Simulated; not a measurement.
Values are calculated unless marked as measured or tabulated.
Q: Isoelectronic series with 69 electrons, each ion in its NIST ground configuration. Code: a radial shooting solver on a logarithmic mesh with Libxc functionals. Model: Dirac Kohn-Sham, PBE, spin-unpolarised, spherical densities, finite nucleus; open shells fill j = l - 1/2 first; Fermi nuclear charge, rms radius of each element as measured or else 0.836 A^(1/3) + 0.57 fm. Total energies (hartree) and mean radii <r> (bohr):

ion    configuration  E (hartree)   4f7/2   4f5/2
Tm     [Xe] 4f13 6s2  -13580.7078  0.8242  0.7989
Hf3+   [Xe] 4f14 5d1  -15094.0117  0.6794  0.6673
Re6+   [Xe] 4f14 5d1  -16707.2230  0.5788  0.5706
Pt9+   [Xe] 4f14 5d1  -18422.0909  0.5126  0.5059
Tl12+  [Xe] 4f14 5d1  -20241.5605  0.4634  0.4574
Po15+  [Xe] 4f14 5d1  -22169.0174  0.4245  0.4190
Fr18+  [Xe] 4f14 5d1  -24208.3863  0.3927  0.3874
Th21+  [Xe] 4f14 5d1  -26364.4669  0.3659  0.3608
Np24+  [Xe] 4f14 5d1  -28643.0831  0.3429  0.3379
Cm27+  [Xe] 4f14 5d1  -31049.3271  0.3230  0.3180
Es30+  [Xe] 4f14 5d1  -33590.9416  0.3054  0.3005
No33+  [Xe] 4f14 5d1  -36275.7827  0.2898  0.2849
Hs39+  [Xe] 4f14 5d1  -42115.7081  0.2632  0.2582

Estimate the row of Db36+ ([Xe] 4f14 5d1).

A: E (hartree) -39113.2557; 4f7/2 0.2758; 4f5/2 0.2709.

Timing: 14 timed runs behind this needed 0.16 to 0.31 s of wall time each (median 0.17 s), on one thread (processor not recorded).
